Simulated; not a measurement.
Species: Ru3+. Configuration: [Ar] 3d10 4s2 4p4 4d5 5s2 (not the ground configuration).

Calculated with a radial shooting solver on a logarithmic mesh with Libxc functionals: scalar-relativistic Kohn-Sham, PW91, spin-polarised, spherical densities, finite nucleus; open shells are filled with parallel spins first (spin-orbit coupling, left out, can overturn this in heavy ions); Fermi nuclear charge, rms radius 4.4809 fm.

Energy parts (Ry):
part                        energy
total                  -9051.37299
kinetic                 9360.22010
electron-nucleus      -21687.50576
Hartree                 3541.23832
exchange-correlation    -265.32564

Orbitals (lengths in bohr, moments of r in powers of bohr; <r^-3> diverges for s and p1/2; r(90%) holds 90 % of the orbital's charge):
orbital,occ.,eigenvalue (Ry),<1/r>,<r>,<r^-3>,r(90%)
1s up,1,-1616.518,45.87,0.03344,-,0.0599
1s down,1,-1616.487,45.87,0.03344,-,0.0599
2s up,1,-235.7637,10.37,0.1457,-,0.225
2s down,1,-235.6729,10.37,0.1456,-,0.225
2p up,3,-211.5961,10.06,0.1269,3002,0.207
2p down,3,-211.5119,10.06,0.1269,3002,0.207
3s up,1,-44.65782,3.597,0.4026,-,0.594
3s down,1,-44.58317,3.596,0.4024,-,0.593
3p up,3,-36.71616,3.425,0.4028,516.0,0.608
3p down,3,-36.63192,3.426,0.4025,515.6,0.607
3d up,5,-23.93351,3.198,0.3838,69.54,0.611
3d down,5,-23.82473,3.200,0.3831,69.58,0.609
4s up,1,-9.30598,1.381,0.9925,-,1.43
4s down,1,-8.76857,1.389,0.9905,-,1.43
4p up,3,-7.01527,1.254,1.076,86.83,1.57
4p down,1,-6.47335,1.255,1.080,87.53,1.59
4d up,5,-3.64223,1.002,1.313,8.284,1.99
4d down,0,-3.15328,0.9708,1.367,7.809,2.11
4f up,0,-0.97230,0.4422,2.862,0.2261,4.61
4f down,0,-0.85491,0.3473,3.528,0.1103,5.43
5s up,1,-2.48695,0.5615,2.340,-,3.34
5s down,1,-2.33739,0.5322,2.440,-,3.48
5p up,0,-1.91163,0.4852,2.687,14.62,3.86
5p down,0,-1.80957,0.4610,2.803,12.92,4.03
5d up,0,-1.15547,0.3585,3.615,1.218,5.18
5d down,0,-1.10303,0.3472,3.781,1.199,5.42

The highest occupied level is 5s down at -31.802 eV. The configuration is held as typed, so some empty levels lie below it. The spin density at the nucleus is -0.862 e/bohr^3 (1s -1.221, 2s -1.495, 3s 0.944, 4s -3.566, 5s 4.475). The electron density at the nucleus is 1.126e+05 e/bohr^3 (large components only). The density falls to 0.001 e/bohr^3 at r = 3.83 bohr. Summed over all electrons, <r^2> = 33.73 bohr^2, which gives a Langevin (diamagnetic) susceptibility term of -26.7 x 10^-6 cm^3/mol. Spin moment in Bohr magnetons: 7.

Timing: the run behind this needed 0.26 s of wall time on one thread (processor not recorded).
